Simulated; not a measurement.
The numbers below are computed, except where a source is named.
Species: Yb55+. Configuration: [Ne] 3s2 3p1 4s2 (not the ground configuration).

Code: a radial shooting solver on a logarithmic mesh with Libxc functionals. Model: Dirac Kohn-Sham, LDA (Slater exchange, Perdew-Wang correlation), spin-unpolarised, spherical densities, point nucleus; open shells are shared between the two j in proportion to 2j + 1.

Energy parts (hartree):
| part | energy |
|---|---|
| total | -10680.8693 |
| kinetic | 12164.1924 |
| electron-nucleus | -23763.3054 |
| Hartree | 1054.8073 |
| exchange-correlation | -136.5636 |

Orbitals (lengths in bohr, moments of r in powers of bohr; r(90%) holds 90 % of the orbital's charge):
[
 {"orbital": "1s1/2", "occ.": "2", "eigenvalue (hartree)": "-2405.535", "<r^2>": "0.0005299", "<1/r>": "80.63", "r(90%)": "0.0357"},
 {"orbital": "2s1/2", "occ.": "2", "eigenvalue (hartree)": "-532.0643", "<r^2>": "0.007931", "<1/r>": "19.73", "r(90%)": "0.127"},
 {"orbital": "2p1/2", "occ.": "2", "eigenvalue (hartree)": "-516.7601", "<r^2>": "0.005679", "<1/r>": "19.66", "r(90%)": "0.112"},
 {"orbital": "2p3/2", "occ.": "4", "eigenvalue (hartree)": "-477.2209", "<r^2>": "0.006815", "<1/r>": "16.91", "r(90%)": "0.121"},
 {"orbital": "3s1/2", "occ.": "2", "eigenvalue (hartree)": "-213.2685", "<r^2>": "0.04465", "<1/r>": "7.980", "r(90%)": "0.288"},
 {"orbital": "3p1/2", "occ.": "0.333333", "eigenvalue (hartree)": "-207.7598", "<r^2>": "0.04005", "<1/r>": "7.909", "r(90%)": "0.277"},
 {"orbital": "3p3/2", "occ.": "0.666667", "eigenvalue (hartree)": "-197.2771", "<r^2>": "0.04463", "<1/r>": "7.163", "r(90%)": "0.291"},
 {"orbital": "4s1/2", "occ.": "2", "eigenvalue (hartree)": "-113.0857", "<r^2>": "0.1533", "<1/r>": "4.216", "r(90%)": "0.520"}
]

The highest occupied level is 4s1/2 at -3077.2 eV. Summed over all electrons, <r^2> = 0.4945 bohr^2, which gives a Langevin (diamagnetic) susceptibility term of -0.392 x 10^-6 cm^3/mol.

Cost: the run behind this took 0.06 s of wall time on one thread (processor not recorded).
